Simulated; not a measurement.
Results at the PBE0-D4/def2-TZVP geometry: HOMO–LUMO gap (ωB97M-V/def2-TZVPP) 9.40 eV; HOMO–LUMO gap (PBE0/def2-TZVPP) 5.02 eV; LUMO energy (PBE/def2-TZVPP) -3.59 eV.

Each molecule was computed in one conformer, which needn't be the lowest.

Problem. Which molecule gave them?
A. `N=CB[SiH3]`
B. `F[Si]1(Br)BC1`
C. `S=C1C[SiH2]1`
D. `C1[SiH2]O[SiH2]1`

Solution. A. The others give `S=C1C[SiH2]1`: 7.67, 3.43, -3.45; `C1[SiH2]O[SiH2]1`: 11.68, 7.83, -1.30; `F[Si]1(Br)BC1`: 9.71, 5.64, -2.62.

Wall times of runs on species here: PBE0-D4/def2-TZVP vibrational analysis (3 runs), 1.7 to 4 min each. They ran on 2 threads of various Arm Neoverse processors. Shared hosts; development build.
